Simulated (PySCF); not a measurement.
An unknown gives this computed stick spectrum. Level of theory: PySCF, TDDFT CAM-B3LYP/def2-SVPD, vertical, gas phase, core orbitals frozen in the response, def2 core potentials past Kr. Geometries: PBE0-D3(BJ)/def2-SVP, one conformer each. Atoms past krypton carry core potentials; spin–orbit coupling is left out.

```tsv
state	E (eV)	f	main configurations (H = HOMO, L = LUMO)
S1	6.31	0.0002	H→L+1 (72%), H→L (13%)
S2	6.42	0.0005	H-1→L+1 (72%), H-1→L (14%)
S3	6.93	0.153	H→L (69%), H→L+2 (17%)
S4	7.03	0.182	H-1→L (67%), H-1→L+2 (20%)
S5	7.35	0.022	H-2→L+1 (68%), H-2→L (25%)
S6	7.48	0.263	H-2→L (50%), H-2→L+1 (17%), H-2→L+2 (8%)
S7	7.50	0.037	H→L+6 (20%), H-1→L+5 (20%), H→L+5 (10%)
S8	7.91	0.096	H-2→L+2 (24%), H→L+2 (24%), H→L+5 (17%)
S9	7.92	0.085	H→L+5 (20%), H→L+2 (13%), H-1→L+6 (12%)
S10	7.97	0.037	H→L+6 (30%), H-2→L+2 (22%), H→L+5 (11%)
```

Triplets computed (Tamm–Dancoff): 5.87, 5.93, 6.31, 6.41 eV.

Question: Which candidate is it?
A. `C1C[C@H]2C[C@@H](C1)C2`
B. `[H][In]([H])([H])<-[N](CC)(CC)CC`
C. `O=C1CCC(=O)N1`

Answer: B. Its S1 lies at 6.31 eV; the nearest of the others has S1 at 5.23 eV. S1 is HOMO→LUMO+1 (72%), HOMO→LUMO (13%). Löwdin shares by element: HOMO hydrogen 54% or more, indium 38%; LUMO indium 54%, carbon 5% or more (atoms not listed hold the other 42%). At the same level the other candidates give, for their lowest levels:
- `O=C1CCC(=O)N1`: 5.23 eV (f 0.001); 5.69 eV (f 0.000); 7.26 eV (f 0.221); 7.40 eV (f 0.213); 7.60 eV (f 0.000); T1 4.77 eV; HOMO -9.34, LUMO 0.36 eV
- `C1C[C@H]2C[C@@H](C1)C2`: 7.82 eV (f 0.000); 8.02 eV (f 0.035); 8.24 eV (f 0.009); 8.44 eV (f 0.010); 8.45 eV (f 0.007); T1 7.64 eV; HOMO -9.29, LUMO 1.35 eV

Time and hardware: 3 timed runs behind this (TDDFT CAM-B3LYP/def2-SVPD; inputs of 12 to 26 atoms) took 1.9 to 3.4 min of wall time each, on one thread of Arm Neoverse V1 (where recorded). Some hosts were shared with other jobs.
